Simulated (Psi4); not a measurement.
H$_{2}$BClF$_{2}$S (SMILES FB(F)Cl.S), singlet, at the geometry of the source list; MP3/cc-pVDZ in Psi4.

Here is a job for Psi4.
```
memory 2 GB

molecule mol {
0 1
  B     0.842900    0.562700   -0.165600
  F     1.728300   -0.239600   -0.735300
  F     0.853400    0.550200    1.165200
  Cl    0.270200    1.975200   -1.003000
  S    -1.100600   -0.958200   -0.354100
  H    -0.729000   -1.709900    0.682700
  H    -1.865200   -0.180400    0.410100
}

set basis cc-pvdz
set reference rhf
set freeze_core true

energy('mp3')
print_variables()
```

It wrote (shortened):

```
    Information: MP3 default algorithm changed to DF in August 2020. Use `set mp_type conv` for previous behavior.
    For method 'MP3', SCF Algorithm Type (re)set to DISK_DF.

   => Loading Basis Set <=

    Name: CC-PVDZ
    Role: ORBITAL
    Keyword: BASIS

         ---------------------------------------------------------
                                   SCF
               by Justin Turney, Rob Parrish, Andy Simmonett
                          and Daniel G. A. Smith
                              RHF Reference
         ---------------------------------------------------------

  ==> Geometry <==

    Molecular point group: c1
    Full point group: C1

    Geometry (in Angstrom), charge = 0, multiplicity = 1:

       Center              X                  Y                   Z               Mass
    ------------   -----------------  -----------------  -----------------  -----------------
         B            0.588806567483     0.150488397168     0.164584462107    11.009305360000
         F            1.474206567483    -0.651811602832    -0.405115537893    18.998403162730
         F            0.599306567483     0.137988397168     1.495384462107    18.998403162730
         CL           0.016106567483     1.562988397168    -0.672815537893    34.968852682000
         S           -1.354693432517    -1.370411602832    -0.023915537893    31.972071174400
         H           -0.983093432517    -2.122111602832     1.012884462107     1.007825032230
         H           -2.119293432517    -0.592611602832     0.740284462107     1.007825032230

  Running in c1 symmetry.

  Rotational constants: A =      0.11652  B =      0.06942  C =      0.05823 [cm^-1]
  Rotational constants: A =   3493.24038  B =   2081.20790  C =   1745.78071 [MHz]
  Nuclear repulsion =  280.357521926879485

  Charge       = 0
  Multiplicity = 1
  Electrons    = 58
  Nalpha       = 29
  Nbeta        = 29

  ==> Algorithm <==

  SCF Algorithm Type is DISK_DF.
  DIIS enabled.
  MOM disabled.
  Fractional occupation disabled.
  Guess Type is SAD.
  Energy threshold   = 1.00e-08
  Density threshold  = 1.00e-08
  Integral threshold = 1.00e-12

  ==> Primary Basis <==

  Basis Set: CC-PVDZ
    Blend: CC-PVDZ
    Number of shells: 40
    Number of basis functions: 88
    Number of Cartesian functions: 93
    Spherical Harmonics?: true
    Max angular momentum: 2

   => Loading Basis Set <=

    Name: (CC-PVDZ AUX)
    Role: JKFIT
    Keyword: DF_BASIS_SCF

  ==> Integral Setup <==

  ==> DiskDFJK: Density-Fitted J/K Matrices <==

    J tasked:                  Yes
    K tasked:                  Yes
    wK tasked:                  No
    Integrals threads:           1
    Algorithm:                Core
    Integral Cache:           SAVE
    Schwarz Cutoff:          1E-12
    Fitting Condition:       1E-10

   => Auxiliary Basis Set <=

  Basis Set: (CC-PVDZ AUX)
    Blend: CC-PVDZ-JKFIT
    Number of shells: 162
    Number of basis functions: 480
    Number of Cartesian functions: 553
    Spherical Harmonics?: true
    Max angular momentum: 3

  Minimum eigenvalue in the overlap matrix is 1.2975685065E-02.
  Reciprocal condition number of the overlap matrix is 3.2867879161E-03.
    Using symmetric orthogonalization.

  ==> Pre-Iterations <==

  SCF Guess: Superposition of Atomic Densities via on-the-fly atomic UHF (no occupation information).

   -------------------------
    Irrep   Nso     Nmo
   -------------------------
     A         88      88
   -------------------------
    Total      88      88
   -------------------------

  ==> Iterations <==

                           Total Energy        Delta E     RMS |[F,P]|

   @DF-RHF iter SAD: -1081.18496081585181   -1.08118e+03   0.00000e+00
   @DF-RHF iter   1: -1081.83992650967184   -6.54966e-01   4.86033e-03 DIIS/ADIIS
   @DF-RHF iter   2: -1081.90797390185412   -6.80474e-02   2.75635e-03 DIIS/ADIIS
   @DF-RHF iter   3: -1081.92702683530206   -1.90529e-02   3.86190e-04 DIIS/ADIIS
[...]
  @DF-RHF Final Energy: -1081.92831927948964
    Total Energy =                      -1081.9283192794896422
  DIE_IF_NOT_CONVERGED          => (empty)
[...]
  PE                            => (empty)
  PPL_TYPE                      => (empty)
  PRINT                         => (empty)
  PRINT_NOONS                   => (empty)
  PROPERTIES                    => (empty)
  PROPERTIES_ORIGIN             => (empty)
  PUREAM                        => (empty)
  QCHF                          => (empty)
  QC_MODULE                     => (empty)
  RAS1                          => (empty)
  RAS2                          => (empty)
  RAS3                          => (empty)
  RAS4                          => (empty)
  READ_SCF_3INDEX               => (empty)
  REGULARIZATION                => (empty)
  REG_PARAM                     => (empty)
  RELATIVISTIC                  => (empty)
  REMP_A                        => (empty)
  RESTRICTED_DOCC               => (empty)
  RESTRICTED_UOCC               => (empty)
  RMS_MOGRAD_CONVERGENCE        => (empty)
  R_CONVERGENCE                 => (empty)
  SCF_TYPE                      => DISK_DF         !
  SCREENING                     => (empty)
  SCS_TYPE                      => (empty)
  SOCC                          => (empty)
  SOS_TYPE                      => (empty)
  TRIPLES_IABC_TYPE             => (empty)
  WFN                           => (empty)
  WFN_TYPE                      => DF-OMP3         !
  WRITER_FILE_LABEL             => (empty)
  ZORA_BASIS_TOLERANCE          => (empty)
  ZORA_NR_DEBUG                 => (empty)
  ZORA_PRUNING_SCHEME           => (empty)
  ZORA_RADIAL_POINTS            => (empty)
  ZORA_SPHERICAL_POINTS         => (empty)

	For this residual convergence, default PCG convergence is:     1.00e-07
	For this energy convergence, default residual convergence is:     3.16e-07

 ==============================================================================
 ==============================================================================
 ==============================================================================

                     DF-MP3
              Program Written by Ugur Bozkaya
              Latest Revision September 9, 2017

 ==============================================================================
 ==============================================================================
 ==============================================================================

	MO spaces...

	 FC   OCC   VIR   FV
	----------------------
	 13   16    59    0

	Number of basis functions in the DF-CC basis: 348

	Total memory requirement for DF+CC int:     39.62 MB

	Computing DF-MP2 energy ...
	=======================================================================
	Nuclear Repulsion Energy (a.u.)    :   280.35752192687954
	DF-HF Energy (a.u.)                : -1081.92831927948964
	REF Energy (a.u.)                  : -1081.92831927948964
	DF-MP2 Correlation Energy (a.u.)   :    -0.73756176992786
	DF-MP2 Total Energy (a.u.)         : -1082.66588104941752
	=======================================================================

	=======================================================================
	================ MP3 FINAL RESULTS ====================================
	=======================================================================
	Nuclear Repulsion Energy (a.u.)    :   280.35752192687954
	SCF Energy (a.u.)                  : -1081.92831927948964
	REF Energy (a.u.)                  : -1081.92831927948964
	3rd Order Energy (a.u.)            :    -0.02840163623569
	DF-MP2.5 Correlation Energy (a.u.) :    -0.75176258804572
	DF-MP2.5 Total Energy (a.u.)       : -1082.68008186753536
	DF-MP3 Correlation Energy (a.u.)   :    -0.76596340616362
	DF-MP3 Total Energy (a.u.)         : -1082.69428268565321
	=======================================================================

  Variable Map:
  ----------------------------------------------------------------------------
[...]
  Array Variable Map:
  ----------------------------------------------------------------------------
[...]
[...]
```
